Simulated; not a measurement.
Mg4+, configuration [He] 2s2 2p3.5 3s0.5 (fractional occupations, a model configuration).

Method: scalar-relativistic Kohn-Sham, Wu-Cohen GGA, spin-unpolarised, spherical densities, point nucleus; computed with a radial shooting solver on a logarithmic mesh with Libxc functionals.

Energy parts (eV):
part                      energy
total                  -5185.401
kinetic                 5194.984
electron-nucleus      -11720.118
Hartree                 1702.947
exchange-correlation    -363.214

Orbitals (lengths in bohr, moments of r in powers of bohr; <r^-3> diverges for s and p1/2):
orbital,occ.,eigenvalue (eV),<1/r>,<r^-3>,<r>
1s,2,-1371.844,11.63,-,0.1306
2s,2,-169.1899,2.287,-,0.6400
2p,3.5,-138.1063,2.196,32.77,0.5919
3s,0.5,-48.8557,0.7559,-,1.857
3p,0,-41.4450,0.6999,4.885,1.958
3d,0,-31.9259,0.5933,0.4340,2.022

The highest occupied level is 3s at -48.856 eV. Summed over all electrons, <r^2> = 4.499 bohr^2, which gives a Langevin (diamagnetic) susceptibility term of -3.56 x 10^-6 cm^3/mol.

Cost: the run behind this took 0.07 s (wall time) on one thread (processor not recorded).
